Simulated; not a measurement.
Consider the redistribution: `CO[SiH2]BO` + `[BH2][Zn][F]` → `B[SiH2]BO` + `C[O][Zn][F]`.

Program: an electronic-structure code. Geometries: PBE0-D4/def2-TZVP. ΔE: electronic, gas phase. CCSD(T)/CBS adds triple-zeta CCSD(T) − MP2 to the extrapolated MP2 energy (def2 sets, frozen cores). DFT in def2-TZVPP. B3LYP here is the variant with VWN-RPA as its local correlation; programs differ in this. Scalar relativity is left out up to krypton. Each species was taken in one conformer, which may not be the lowest.

Q: Is it downhill or uphill in electronic energy at CCSD(T)/CBS, and by how much? (Best estimate.)

A: Computed: Uphill: ΔE = +83.7 kJ/mol.

Q: What do these levels give: PBE-D4, r2SCAN-D4, PBE0-D4, B3LYP-D4, ωB97M-V, PBE, r2SCAN, PBE0, B3LYP, HF/def2-TZVPP, MP2/def2-TZVPP, SCS-MP2/def2-QZVPP? (An estimate is asked.)

A: Computed: PBE-D4 77.7, r2SCAN-D4 82.9, PBE0-D4 82.8, B3LYP-D4 91.8, ωB97M-V 97.9, PBE 76.3, r2SCAN 82.4, PBE0 81.6, B3LYP 89.6, HF/def2-TZVPP 90.6, MP2/def2-TZVPP 88.8, SCS-MP2/def2-QZVPP 86.9 kJ/mol.

Largest T1 diagnostic among the species: 0.017.

From PBE to PBE0 (25 % exact exchange), in def2-TZVPP and without D4, ΔE moves by +5.4 kJ/mol.

Wall times of runs on species here (5 to 12 atoms): PBE-D4/def2-TZVPP single point (4 runs), 1.5 to 8 s each; CCSD(T)/def2-TZVPP single point (2 runs), 48 s to 3.2 min each. They ran on 2 to 4 threads of various Arm Neoverse and Intel Xeon processors (where recorded). Some hosts were shared, so the times are rough. The program was a development build.
